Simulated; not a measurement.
The numbers below are computed, except where a source is named.
Ionisation ladder of curium, from Cm22+ to Cm43+. Each ion is in the ground configuration listed by NIST, and IE = E(next ion) - E(this ion). Code: a radial shooting solver on a logarithmic mesh with Libxc functionals. Model: Dirac Kohn-Sham, exchange-only PBE, spin-unpolarised, spherical densities, finite nucleus; open shells fill j = l - 1/2 first; Fermi nuclear charge, rms radius 5.8153 fm.

| species | configuration | E (hartree) | IE, Delta-SCF (eV) | <r> HOMO (bohr) | IE, NIST (eV) | kind | error (eV) |
|---|---|---|---|---|---|---|---|
| Cm22+ | [Xe] 4f14 5d6 | -31164.5049 | 579.31 | 0.734 | 580 | theory | -0.7 |
| Cm23+ | [Xe] 4f14 5d5 | -31143.2156 | 610.36 | 0.727 | 611 | theory | -0.6 |
| Cm24+ | [Xe] 4f14 5d4 | -31120.7852 | 656.81 | 0.703 | 657 | theory | -0.2 |
| Cm25+ | [Xe] 4f14 5d3 | -31096.6479 | 689.31 | 0.697 | 689 | theory | +0.3 |
| Cm26+ | [Xe] 4f14 5d2 | -31071.3161 | 722.18 | 0.691 | 723 | theory | -0.8 |
| Cm27+ | [Xe] 4f14 5d1 | -31044.7765 | 755.40 | 0.685 | 755 | theory | +0.4 |
| Cm28+ | [Xe] 4f14 | -31017.0160 | 903.63 | 0.650 | 910 | theory | -6.4 |
| Cm29+ | [Kr] 4d10 4f14 5s2 5p5 | -30983.8084 | 938.86 | 0.646 | 950 | theory | -11.1 |
| Cm30+ | [Kr] 4d10 4f14 5s2 5p4 | -30949.3058 | 974.35 | 0.642 | 990 | theory | -15.6 |
| Cm31+ | [Kr] 4d10 4f14 5s2 5p3 | -30913.4991 | 1010.1 | 0.638 | 1030 | theory | -19.9 |
| Cm32+ | [Kr] 4d10 4f14 5s2 5p2 | -30876.3788 | 1143.6 | 0.580 | 1140 | theory | +3.6 |
| Cm33+ | [Kr] 4d10 4f14 5s2 5p1 | -30834.3529 | 1183.2 | 0.577 | 1180 | theory | +3.2 |
| Cm34+ | [Kr] 4d10 4f14 5s2 | -30790.8726 | 1298.5 | 0.564 | 1300 | theory | -1.5 |
| Cm35+ | [Kr] 4d10 4f14 5s1 | -30743.1545 | 1339.3 | 0.561 | 1340 | theory | -0.7 |
| Cm36+ | [Kr] 4d10 4f14 | -30693.9358 | 1583.0 | 0.315 | 1480 | theory | +103.0 |
| Cm37+ | [Kr] 4d10 4f13 | -30635.7634 | 1652.3 | 0.312 | 1560 | theory | +92.3 |
| Cm38+ | [Kr] 4d10 4f12 | -30575.0433 | 1722.7 | 0.309 | 1650 | theory | +72.7 |
| Cm39+ | [Kr] 4d10 4f11 | -30511.7359 | 1794.1 | 0.306 | 1730 | theory | +64.1 |
| Cm40+ | [Kr] 4d10 4f10 | -30445.8024 | 1866.7 | 0.303 | 1810 | theory | +56.7 |
| Cm41+ | [Kr] 4d10 4f9 | -30377.2039 | 1940.2 | 0.300 | 1890 | theory | +50.2 |
| Cm42+ | [Kr] 4d10 4f8 | -30305.9020 | 2014.8 | 0.297 | 1980 | theory | +34.8 |
| Cm43+ | [Kr] 4d10 4f7 | -30231.8588 | 2090.4 | 0.295 | 2060 | theory | +30.4 |

Reference values: NIST Atomic Spectra Database (exp. = measured, semi-emp. = semi-empirical, theory = theoretical value adopted there). The ionisation energy per charge of the ion left behind rises most, in proportion, at Cm28+ ([Xe] 4f14), from 26.979 to 31.160 eV. Spin polarisation and multiplet splitting are left out, so open shells lie too high by an amount that depends on their filling.

Beside tabulated values, note that spin-unpolarised runs miss the spin-polarisation part of the exchange energy of open shells.

Cost: 23 timed runs behind this needed 0.1 to 0.14 s of wall time each (median 0.11 s), on one thread (processor not recorded).
